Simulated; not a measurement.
Problem. Charge is removed step by step from the 6s1/2 level of neutral ytterbium, starting from [Xe] 4f14 6s2. Method: Dirac Kohn-Sham, PBE, spin-unpolarised, spherical densities, finite nucleus; Fermi nuclear charge, rms radius 5.3108 fm; computed with a radial shooting solver on a logarithmic mesh with Libxc functionals. At the starting occupation the eigenvalue is -3.923 eV. Estimate the energy to remove one whole electron from this level, the eigenvalue at the end, and how far E(n) bends from a straight line.

Solution. Delta-SCF 6.537 eV; final eigenvalue -9.274 eV; the deviation from the straight line is -0.670 eV at 0.5 electron removed, the largest on the grid computed. Slater's transition state (half an electron removed) gives 6.506 eV. Integrating minus the eigenvalue over the occupation (Janak's theorem) gives 6.537 eV. The mean slope of the eigenvalue, de/dn, is 5.35 eV per electron. Ionisation energy of Yb in the NIST Atomic Spectra Database: 6.254 eV (measured).

Beside tabulated values, note that spin-unpolarised runs miss the spin-polarisation part of the exchange energy of open shells.

Time and hardware: 5 timed runs behind this took 0.14 to 0.2 s of wall time each (median 0.16 s), on one thread (processor not recorded).
